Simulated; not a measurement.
The numbers below are computed, except where a source is named.
Lr+, configuration [Rn] 5f14 6d2 (not the ground configuration).

Level of theory: non-relativistic Kohn-Sham, PBE, spin-polarised, spherical densities, point nucleus; open shells are filled with parallel spins first (spin-orbit coupling, left out, can overturn this in heavy ions); relativity is left out, which matters for an element this heavy (a radial shooting solver on a logarithmic mesh with Libxc functionals).

Energy parts (Ry):
part                        energy
total                  -67125.6244
kinetic                 67113.5542
electron-nucleus      -159296.4007
Hartree                 26107.2457
exchange-correlation    -1050.0236

Orbitals (lengths in bohr, moments of r in powers of bohr; <r^-3> diverges for s and p1/2; r(max) is where P^2 peaks):
| orbital | occ. | eigenvalue (Ry) | r(max) | <r^-3> | <r> |
|---|---|---|---|---|---|
| 1s down | 1 | -9335.219 | 0.009745 | - | 0.01467 |
| 1s up | 1 | -9335.219 | 0.009745 | - | 0.01467 |
| 2s up | 1 | -1656.293 | 0.05256 | - | 0.06114 |
| 2s down | 1 | -1656.291 | 0.05256 | - | 0.06114 |
| 2p up | 3 | -1608.636 | 0.04062 | 40040 | 0.05148 |
| 2p down | 3 | -1608.634 | 0.04062 | 40040 | 0.05148 |
| 3s up | 1 | -432.7291 | 0.1410 | - | 0.1509 |
| 3s down | 1 | -432.7289 | 0.1410 | - | 0.1509 |
| 3p up | 3 | -408.8133 | 0.1318 | 9289 | 0.1427 |
| 3p down | 3 | -408.8131 | 0.1318 | 9289 | 0.1427 |
| 3d up | 5 | -364.1175 | 0.1022 | 1712 | 0.1230 |
| 3d down | 5 | -364.1166 | 0.1022 | 1712 | 0.1230 |
| 4s up | 1 | -115.3867 | 0.3031 | - | 0.3156 |
| 4s down | 1 | -115.3858 | 0.3031 | - | 0.3156 |
| 4p up | 3 | -103.8942 | 0.2989 | 2536 | 0.3132 |
| 4p down | 3 | -103.8931 | 0.2989 | 2536 | 0.3132 |
| 4d up | 5 | -82.34421 | 0.2850 | 436.0 | 0.3057 |
| 4d down | 5 | -82.34283 | 0.2850 | 436.0 | 0.3057 |
| 4f up | 7 | -52.12430 | 0.2365 | 119.5 | 0.2858 |
| 4f down | 7 | -52.12311 | 0.2365 | 119.5 | 0.2858 |
| 5s up | 1 | -25.48451 | 0.6052 | - | 0.6327 |
| 5s down | 1 | -25.48255 | 0.6052 | - | 0.6327 |
| 5p up | 3 | -20.71206 | 0.6181 | 661.1 | 0.6532 |
| 5p down | 3 | -20.71025 | 0.6182 | 661.0 | 0.6532 |
| 5d up | 5 | -12.18356 | 0.6484 | 97.86 | 0.7069 |
| 5d down | 5 | -12.18160 | 0.6485 | 97.86 | 0.7068 |
| 6s up | 1 | -3.56852 | 1.303 | - | 1.453 |
| 6s down | 1 | -3.52171 | 1.299 | - | 1.444 |
| 6p up | 3 | -2.27641 | 1.428 | 90.43 | 1.644 |
| 6p down | 3 | -2.21500 | 1.421 | 92.64 | 1.632 |
| 5f up | 7 | -1.92579 | 0.7354 | 16.22 | 0.9265 |
| 5f down | 7 | -1.91535 | 0.7352 | 16.32 | 0.9218 |
| 6d up | 2 | -0.56944 | 1.997 | 5.067 | 2.664 |
| 6d down | 0 | -0.47953 | 1.969 | 5.263 | 2.640 |

The highest occupied level is 6d up at -7.748 eV. The spin density at the nucleus is -1.986 e/bohr^3 (1s -0.003, 2s -0.026, 3s -0.030, 4s 0.006, 5s 0.103, 6s -2.036). The electron density at the nucleus is 7.917e+05 e/bohr^3. Spin moment in Bohr magnetons: 2. The density falls to 0.001 e/bohr^3 at r = 4.20 bohr. Summed over all electrons, <r^2> = 67.23 bohr^2, which gives a Langevin (diamagnetic) susceptibility term of -53.2 x 10^-6 cm^3/mol.

Time and hardware: the calculation behind this took 0.22 s of wall time on one thread (processor not recorded).
